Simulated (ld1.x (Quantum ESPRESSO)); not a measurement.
# Building the TM semilocal potential for Rn (LDA (PZ), scalar-relativistic).

Rn, norm-conserving Troullier–Martins (semilocal form), made with ld1.x (Quantum ESPRESSO) 7.5 (LDA (PZ), scalar-relativistic). Core [Xe] 4f14 5d10, reference 6s2 6p5.5 (charge +0.5). Waves: 6s (bound): rc 1.55 bohr; 6p (bound): rc 2.20 bohr. Local part: the p channel. Core correction: Bessel-smoothed model core inside 1.30 bohr.

Poles of the logarithmic derivatives, all-electron (AE) and pseudo (PS). s: poles at -0.8 (AE) and -0.8 (PS) Ry. p: poles at 1.3 (AE) and 1.2 (PS) Ry. Test radius 2.40 bohr.

- Cutoffs needed: 40 Ry and 80 Ry (the cutoffs (Ry, on a coarse ladder) from which the occupation-weighted sum of valence levels, in a spherical-Bessel basis at the reference potential, stays within 10 and 1 mRy of its value at 400 Ry)
- Ghost test: no extra level below or beside the all-electron valence levels (s, p tested); the semilocal form is local in each channel, so this says nothing of the separable form that plane-wave codes build from it (spherical-Bessel basis up to 400 Ry, 20 bohr box)
- Largest excitation error: -163 meV (all-electron minus pseudo) for 6s2 6p2, out of 6 test configurations

Cost: the run behind this needed 1.8 s of wall time on one thread (processor not recorded).
